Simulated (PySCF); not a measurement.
## Two-dimensional NMR puzzle

Compound of formula C₆H₉FOSi. Correlations simulated from computed shifts and the bond graph:

HSQC (one-bond C–H):
| δH | δC |
| --- | --- |
| 4.79 | 83.3 |
| 4.64 | 75.3 |
| 4.55 | 76.4 |
| 3.50 | 75.3 |
| 3.37 | 76.4 |
| 2.23 | 17.1 |
| 1.52 | 76.6 |

COSY cross peaks (H two or three bonds apart, from the bond graph; peaks can be absent where the dihedral angle is near 90°):
| δH | δH |
| --- | --- |
| 4.79 | 4.64 |
| 4.79 | 4.49 |
| 4.79 | 4.15 |
| 4.79 | 3.50 |
| 4.64 | 3.50 |
| 4.55 | 3.37 |
| 4.55 | 2.23 |
| 4.49 | 4.15 |
| 4.49 | 2.23 |
| 4.15 | 2.23 |
| 3.37 | 2.23 |

HMBC (two and three bonds, from the bond graph):
| δH | δC |
| --- | --- |
| 4.79 | 75.3, 17.1 |
| 4.64 | 83.3, 76.4 |
| 4.55 | 85.1, 75.3, 17.1 |
| 4.49 | 85.1, 83.3, 76.4, 75.3, 17.1 |
| 4.15 | 85.1, 83.3, 76.4, 75.3, 17.1 |
| 3.50 | 83.3, 76.4 |
| 3.37 | 85.1, 75.3, 17.1 |
| 2.23 | 85.1, 83.3, 76.6, 76.4 |
| 1.52 | 85.1, 17.1 |

Carbons without hydrogens: δ 85.1.

How the numbers were obtained: shieldings: GIAO PBE0/pcSseg-1, GFN2-xTB structure, in PySCF 2.14.0 with density-fitted response routines (gas phase, one computed conformer, relativity neglected).

δ = σ(ref) − σ, references computed at the same level: $^{1}$H (31.72 ppm) and $^{13}$C (186.93 ppm) vs TMS.

Exchangeable hydrogens are left out of these lists.

Which molecule is this?

Results:

`C1[C@@H](C#C)[SiH2][C@@H](F)CO1`.

Mapped SMILES: `[CH:1]#[C:2][C@@H:3]1[CH2:4][O:5][CH2:6][C@H:7]([F:8])[SiH2:9]1`; H(Xn) means a hydrogen on atom n. Ha(C4), Ha(C6), Ha(Si9) are cis to C2 on the ring; Hb(C4), Hb(C6), Hb(Si9) are trans to C2 on the ring.

1. δC 85.1 is C2, an alkyne carbon.
2. δC 83.3 is C7, an sp3 CH bonded to F and Si (δH 4.79).
3. δC 76.6 is C1, a terminal alkyne carbon (δH 1.52).
4. δC 76.4 is C4, an sp3 CH2 bonded to O (δH 3.37, 4.55).
5. δC 75.3 is C6, an sp3 CH2 bonded to O (δH 4.64, 3.50).
6. δC 17.1 is C3, a propargylic sp3 CH bonded to Si (δH 2.23).
7. HMBC from δH 4.55 reaches the proton-free carbon C2.
8. HMBC from δH 4.49 reaches the proton-free carbon C2.
9. HMBC from δH 4.15 reaches the proton-free carbon C2.
10. HMBC from δH 3.37 reaches the proton-free carbon C2.
11. COSY links 4.79–4.64, 4.79–4.49, 4.79–4.15, 4.79–3.50, 4.64–3.50, 4.55–3.37.

This is the structure that produced the data.

Shifts are as computed. Against solution values, carbons near 30 ppm lie about +3 ppm off and those near 130 ppm about +5 ppm. Of 1211 compounds with measured shifts, 218 miss one by over three times the rms of a fit or turn the order of signals round; such compounds aren't used in these exercises.

Time and hardware: the PBE0/pcSseg-1 NMR shielding run behind this (18 atoms in its input) took 1.8 min (wall time) on one thread of Intel Xeon at 2.5 GHz, with a peak memory of 0.93 GiB. The host was shared with other jobs, which can slow a run.
